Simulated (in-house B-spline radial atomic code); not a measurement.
Successive ionisation energies of seaborgium; each step leads to the configuration of the next row (after the last: [Ar] 3d6). NIST's values go from ground level to ground level; the uncertainty of those that are theory runs from under 0.1 % in few-electron ions to several per cent in heavy many-electron ones. Computed with a B-spline radial code for spherical atoms: non-relativistic Hartree-Fock, average of the configuration, point nuclei.

This level leaves out relativity, spin-orbit splitting included, which matters for heavy ions.

| ion | configuration | ionisation energy (eV) | tabulated value (eV) | tabulated kind | computed minus tabulated (eV) | highest orbital | largest mean radius (bohr) |
| --- | --- | --- | --- | --- | --- | --- | --- |
| Sg72+ | [Ar] 3d10 4s2 4p4 | 5425.2 | 5590 | tabulated theory | -165 | 4p | 0.27125 |
| Sg73+ | [Ar] 3d10 4s2 4p3 | 5512.3 | 5680 | tabulated theory | -168 | 4p | 0.27053 |
| Sg74+ | [Ar] 3d10 4s2 4p2 | 5599.9 | 6460 | tabulated theory | -860 | 4p | 0.26981 |
| Sg75+ | [Ar] 3d10 4s2 4p1 | 5687.8 | 6570 | tabulated theory | -882 | 4p | 0.26909 |
| Sg76+ | [Ar] 3d10 4s2 | 5901.8 | 6840 | tabulated theory | -938 | 4s | 0.26838 |
| Sg77+ | [Ar] 3d10 4s1 | 5992.4 | 6950 | tabulated theory | -958 | 4s | 0.2675 |
| Sg78+ | [Ar] 3d10 | 10709.0 | 10680 | tabulated theory | 29 | 3d | 0.14192 |
| Sg79+ | [Ar] 3d9 | 10909.9 | 10870 | tabulated theory | 40 | 3d | 0.14144 |
| Sg80+ | [Ar] 3d8 | 11112.1 | 11080 | tabulated theory | 32 | 3d | 0.14096 |
| Sg81+ | [Ar] 3d7 | 11315.9 | 11300 | tabulated theory | 16 | 3d | 0.14048 |

Question: Where is the largest jump?

Answer: From Sg77+ to Sg78+, by a factor of 1.79 (5992.4 to 10709 eV); the highest orbital goes from 4s to 3d.

Timing: 11 timed runs behind this took 0.03 to 0.06 s of wall time each (median 0.05 s), on one thread (processor not recorded).
